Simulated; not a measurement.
Stepwise reaction of `C[Si](C)(N)N` with ammonia, as a gas-phase model of exchange steps in deposition or etching. ΔE in kJ/mol; ΔG adds harmonic PBE0-D4 terms to CCSD(T)/CBS, at 1 bar.

Computed with an electronic-structure code on PBE0-D4/def2-TZVP structures; ΔE is electronic, products minus reactants. CBS: MP2 limit from def2 TZ/QZ plus the TZ coupled-cluster correction, frozen cores. This one scheme is used for every species. Functionals use def2-TZVPP. B3LYP here is the variant with VWN-RPA as its local correlation; programs differ in this. One conformer a species, not always the lowest.

| step | reaction | PBE-D4 | B3LYP-D4 | ωB97M-V | CCSD(T)/CBS | ΔG(400 K) |
| --- | --- | --- | --- | --- | --- | --- |
| 1 | `C[Si](C)(N)N` + NH₃ → `C[Si](N)(N)N` + CH₄ | -65.7 | -73.2 | -71.3 | -70.4 | -66.7 |

(1) Give the row of step 2, `C[Si](N)(N)N` + NH₃ → `N[Si](N)(N)N` + CH₄. (An estimate is asked.)

(2) By hand: ΔE of the 2 steps together at CCSD(T)/CBS.

## Answers

(1) Computed: 
| step | reaction | PBE-D4 | B3LYP-D4 | ωB97M-V | CCSD(T)/CBS | ΔG(400 K) |
| --- | --- | --- | --- | --- | --- | --- |
| 2 | `C[Si](N)(N)N` + NH₃ → `N[Si](N)(N)N` + CH₄ | -59.3 | -67.7 | -65.2 | -64.6 | -58.8 |

(2) (-70.4) + (-64.6) = -135.0 kJ/mol, or -67.5 kJ/mol a step.

In ΔE each step is higher than the one before. All are downhill at CCSD(T)/CBS. ΔG lies between -66.7 and -58.8 kJ/mol a step. PBE-D4 differs from CCSD(T)/CBS by 4.7 to 5.3 kJ/mol a step. Isolated molecules leave out the surface, adducts and barriers. Largest T1 diagnostic: 0.009.

Wall times of runs on species here (4 to 15 atoms): PBE-D4/def2-TZVPP single point (5 runs), 0.3 to 2.9 s each; B3LYP-D4/def2-TZVPP single point (5 runs), 0.4 to 5.5 s each; PBE0-D4/def2-TZVP relaxation (5 runs), 0.85 to 29 s each; CCSD(T)/def2-TZVPP single point (5 runs), 0.55 s to 4.4 min each. They ran on 2 to 4 threads of various AMD EPYC, Arm Neoverse and Intel Xeon processors (where recorded). Some hosts were shared, and the program was a development build.
